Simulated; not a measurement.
A geometry optimisation was started from the structure below. C2H7FSi (intended: SMILES FCC[SiH3]), torsions set: F1-C2-C3-Si4 = 180 deg, C2-C3-Si4-H9 = 120 deg; pre-relaxed with PBE0/def2-TZVP. The geometry shown is the pre-relaxed one.

```xyz
11

F     -0.8661     2.2594    -0.9178
C     -0.7075     0.8873    -0.7908
C      0.2543     0.5672     0.3248
Si     0.5174    -1.2937     0.5492
H     -0.3473     0.5122    -1.7539
H     -1.6986     0.4625    -0.6030
H     -0.1207     0.9900     1.2609
H      1.2183     1.0416     0.1210
H      1.9440    -1.6563     0.3453
H     -0.3001    -2.0422    -0.4454
H      0.1062    -1.7278     1.9097
```
Charge 0, spin multiplicity 1.

Calculation: frozen-core MP2/def2-TZVP, restricted.

After 5 energy evaluations the energy has fallen by 0.07 kcal/mol and the intended bonds are there. The end point (Cs): first-order saddle, 129i cm⁻¹. The set torsions now read -180, 120°. The lowest imaginary mode moves mainly H11, H9, H10. The symmetry of the start probably held the run here.
Pushed off the saddle, the structure relaxes by a further 1.45 kcal/mol and now the bonds are those of the previous point (now against before: another conformation, C–C–Si–H torsions 60/180° against 0/120°). The end point (Cs): minimum. The set torsions now read -180, -180°.

Final geometry:
Distances (Å): F1–C2 1.395, C2–C3 1.508, C2–H5 1.092, C2–H6 1.092, C3–Si4 1.885, C3–H7 1.094, C3–H8 1.094, Si4–H9 1.478, Si4–H10 1.480, Si4–H11 1.480; angles (°): F1–C2–C3 110.4, F1–C2–H5 107.0, F1–C2–H6 107.0, C3–C2–H5 111.7, C3–C2–H6 111.6, H5–C2–H6 108.9, C2–C3–Si4 113.2, C2–C3–H7 109.4, C2–C3–H8 109.4, Si4–C3–H7 108.7, Si4–C3–H8 108.7, H7–C3–H8 107.2, C3–Si4–H9 109.7, C3–Si4–H10 110.1, C3–Si4–H11 110.1, H9–Si4–H10 109.2, H9–Si4–H11 109.2, H10–Si4–H11 108.5.

Bonds are judged by distance (1.2 times the sum of covalent radii, 1.32 for bridging hydrogen, 1.5 where pieces are held stiffly; atoms across a flat four-ring of two O, N, S or halogen bridges, and doubly bridged s-block atoms, are not joined).
